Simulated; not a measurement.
Starting geometry of a relaxation: [W(O)2(OH)]+ (intended: SMILES [O]=[W+](=[O])[OH]), positions of W1 and O3 exchanged.

```xyz
5

W     -0.3211    -1.1677     1.5921
O      1.7965    -0.7946    -0.3234
O      0.5002    -0.0423     0.5536
O     -0.6749     0.7920    -0.5967
H     -1.3007     1.2126    -1.2256
```
Charge +1, spin multiplicity 1.

Level of theory: PBE0/def2-TZVP with def2 ECPs, restricted as run.

After 29 energy evaluations the energy has fallen by 260.1 kcal/mol and it rearranges. Against the start: Newly counted as bonds: W1–O2 (2.88 → 1.85 Å), W1–O4 (2.96 → 1.81 Å), O2–O3 (1.74 → 1.43 Å). The end point (Cs): minimum.

Final geometry:
```xyz
5

W     -0.0686    -0.3384     0.4032
O      1.5582    -1.1902     0.2102
O      1.6092    -0.0981     1.1358
O     -1.3467     0.5244    -0.5455
H     -1.7521     1.1024    -1.2037
```

Another start of this set ends 115.7 kcal/mol lower at this level (the intended structure, SMILES [O]=[W+](=[O])[OH]; Cs). On the way the run lingered on a plateau 6.66 kcal/mol above its end. Spin–orbit coupling is left out, which matters for heavy atoms. Bonds are judged by distance (1.2 times the sum of covalent radii, 1.32 for bridging hydrogen, 1.5 where pieces are held stiffly; atoms across a flat four-ring of two O, N, S or halogen bridges, and doubly bridged s-block atoms, are not joined).
